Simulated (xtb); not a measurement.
C4H5 (SMILES [CH2]C#CC), doublet, geometry from GFN2-xTB.

The xtb input:
```
$ xtb mol.xyz --gfn 0 --uhf 1 --etemp 10 --json

# file mol.xyz
9

C     -0.01669866    -0.14473260     2.05451619
C     -0.00572650    -0.05021694     0.70569704
C      0.00420741     0.03413279    -0.51310411
C      0.01585773     0.13725248    -1.95067878
H     -0.94506085    -0.19981979     2.59400011
H      0.90273351    -0.16585290     2.61141141
H     -0.00059800     1.18728795    -2.25276024
H      0.91722312    -0.32377874    -2.35724285
H     -0.86013765    -0.35645090    -2.37399048
```

### Question
What does this run give for the partial charges in atom order, total energy (a free energy at this electronic temperature)?

### Answer

The partial charges in atom order comes out as C1 -0.31, C2 0.01, C3 -0.08, C4 -0.27, H5 0.15, H6 0.15, H7 0.12, H8 0.12, H9 0.12 and the total energy (a free energy at this electronic temperature) is -11.1239 Eh.
